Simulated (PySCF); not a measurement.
Job file and geometry (Å, from GFN2-xTB) of an NMR shielding run on SMILES [AlH2][N]([Si@@H](CC)C)C[SiH3], C4H16AlNSi2, GIAO PBE0/pcSseg-1 NMR shielding, non-relativistic, gas phase (PySCF); density fitting, a coarse starting grid and PySCF grid level 2 are the driver's defaults:

```
$ OMP_NUM_THREADS=1 python probes_run.py task.json out

{"job": {"kind": "nmr", "xc": "PBE0", "basis": "pcSseg-1"}, "charge": 0, "multiplicity": 1}
C     -1.638220     0.180803    -2.306210
C     -2.087527    -0.302019    -0.941403
Si    -1.114785     0.535206     0.460577
C     -1.729574    -0.110105     2.138251
N      0.556251     0.171287     0.148922
Al     1.170559    -0.472835    -1.435450
C      1.498025     0.493046     1.231153
Si     3.229145    -0.189600     0.857663
H     -2.189033    -0.298205    -3.114820
H     -1.760965     1.258268    -2.397707
H     -0.565254    -0.051594    -2.445105
H     -3.153183    -0.105832    -0.820008
H     -1.956502    -1.383880    -0.887866
H     -1.340546     1.999522     0.429577
H     -2.793453     0.077482     2.241655
H     -1.565372    -1.178480     2.244251
H     -1.230771     0.389133     2.963335
H      1.811051     0.443751    -2.508287
H      1.189201    -2.004031    -1.657465
H      1.130568     0.076798     2.175718
H      1.540457     1.578325     1.374557
H      3.576031     0.157242    -0.535478
H      4.184934     0.406545     1.796678
H      3.227231    -1.651061     0.995019
```

**Question.** What does the program print?

**Answer.** 
```
coarse grid: 20200 points
cycle   1  E = -1037.4273920426  dE =  3.884e-01  |g| = 6.097e-01  |ddm| = 4.277e+00
cycle   2  E = -1037.3487063085  dE =  7.869e-02  |g| = 8.404e-01  |ddm| = 1.511e+00
cycle   3  E = -1037.5140688860  dE = -1.654e-01  |g| = 1.309e-01  |ddm| = 1.072e+00
cycle   4  E = -1037.5176502335  dE = -3.581e-03  |g| = 3.898e-02  |ddm| = 1.588e-01
cycle   5  E = -1037.5180206419  dE = -3.704e-04  |g| = 6.185e-03  |ddm| = 4.135e-02
cycle   6  E = -1037.5180290623  dE = -8.420e-06  |g| = 1.362e-03  |ddm| = 8.367e-03
final grid: 177520 points
cycle   7  E = -1037.5608663758  dE = -3.312e-05  |g| = 9.468e-03  |ddm| = 2.844e-02
cycle   8  E = -1037.5608519552  dE =  1.442e-05  |g| = 1.215e-02  |ddm| = 2.091e-02
cycle   9  E = -1037.5608888122  dE = -3.686e-05  |g| = 1.436e-03  |ddm| = 1.258e-02
cycle  10  E = -1037.5608892416  dE = -4.294e-07  |g| = 2.903e-04  |ddm| = 1.594e-03
cycle  11  E = -1037.5608892593  dE = -1.774e-08  |g| = 4.574e-05  |ddm| = 2.848e-04
cycle  12  E = -1037.5608892597  dE = -3.731e-10  |g| = 2.024e-05  |ddm| = 6.830e-05
converged SCF energy = -1037.5608892597

GIAO shielding tensors (ppm)
atom      isotropic    diamagn.    paramagn.     s11        s22        s33       span
  0 C      162.821     251.074     -88.253    152.525    164.644    171.294     18.769
  1 C      176.323     258.349     -82.025    170.094    178.412    180.464     10.370
  2 Si     352.552     883.098    -530.546    304.631    354.436    398.589     93.957
  3 C      189.870     255.891     -66.020    178.996    191.321    199.294     20.298
  4 N      245.495     331.862     -86.367    225.351    237.907    273.226     47.875
  5 Al     367.828     798.773    -430.945    337.217    381.815    384.453     47.236
  6 C      157.423     245.307     -87.883    130.971    148.881    192.418     61.447
  7 Si     422.519     879.678    -457.159    378.343    408.945    480.269    101.926
  8 H       29.413      28.809       0.604     24.527     26.759     36.953     12.426
  9 H       29.840      31.043      -1.203     26.218     27.626     35.675      9.457
 10 H       32.246      34.552      -2.306     26.575     33.064     37.097     10.522
 11 H       31.111      31.773      -0.661     25.625     29.733     37.976     12.351
 12 H       30.803      34.816      -4.013     27.439     29.319     35.650      8.211
 13 H       26.705      31.613      -4.909     23.499     24.861     31.755      8.255
 14 H       31.851      30.285       1.567     27.344     29.102     39.107     11.763
 15 H       31.761      32.994      -1.233     27.886     29.191     38.208     10.322
 16 H       31.069      31.705      -0.636     26.140     29.716     37.351     11.210
 17 H       26.534      30.817      -4.284     23.142     25.057     31.401      8.259
 18 H       26.640      31.375      -4.735     23.633     24.479     31.809      8.177
 19 H       28.801      31.516      -2.715     22.741     29.989     33.674     10.934
 20 H       28.794      30.061      -1.266     23.729     27.201     35.453     11.725
 21 H       27.142      29.342      -2.200     23.111     27.120     31.195      8.085
 22 H       27.540      27.874      -0.334     24.017     24.929     33.674      9.657
 23 H       27.300      29.291      -1.991     24.283     25.805     31.811      7.528
```

Size and cost of the density-fitted run: 237 basis functions, 64 s wall time on 1 thread of an Arm Neoverse V1, shared host; peak memory 1.1 GiB.
